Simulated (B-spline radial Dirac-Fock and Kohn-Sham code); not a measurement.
**Magnetic form factor of the 4d shell of Np⁵⁴⁺**

System: Np⁵⁴⁺ in the configuration 1s2 2s2 2p6 3s2 3p6 3d10 4s2 4p6 4d3.

Level of theory: Dirac-Fock orbitals of the configuration average with a finite nucleus; a radial finite-basis atomic code. ⟨j_K⟩ is the integral of the 4d radial density with the spherical Bessel function j_K(4πsr), s = sin θ/λ.

| s (Å⁻¹) | ⟨j0⟩ | ⟨j2⟩ | ⟨j4⟩ |
| --- | --- | --- | --- |
| 0 | 1.0000 | 0.0000 | 0.0000 |
| 0.08 | 0.9951 | 0.0020 | 0.0000 |
| 0.1 | 0.9923 | 0.0031 | 0.0000 |
| 0.12 | 0.9890 | 0.0044 | 0.0000 |
| 0.14 | 0.9850 | 0.0060 | 0.0000 |
| 0.17 | 0.9780 | 0.0088 | 0.0000 |
| 0.2 | 0.9697 | 0.0121 | 0.0001 |
| 0.24 | 0.9566 | 0.0172 | 0.0001 |
| 0.29 | 0.9372 | 0.0248 | 0.0002 |
| 0.35 | 0.9097 | 0.0355 | 0.0005 |
| 0.42 | 0.8722 | 0.0498 | 0.0009 |
| 0.5 | 0.8233 | 0.0681 | 0.0019 |
| 0.6 | 0.7545 | 0.0931 | 0.0037 |
| 0.72 | 0.6642 | 0.1243 | 0.0072 |
| 0.87 | 0.5455 | 0.1619 | 0.0139 |
| 1.04 | 0.4127 | 0.1981 | 0.0251 |
| 1.25 | 0.2654 | 0.2274 | 0.0435 |
| 1.51 | 0.1251 | 0.2352 | 0.0708 |

Radial moments of the shell: ⟨r²⟩ = 0.1042, ⟨r⁴⟩ = 0.01581, ⟨r⁶⟩ = 0.003127 in powers of bohr.

Values without a named source are computed, but for edge energies of neutral atoms, which are taken from tables.
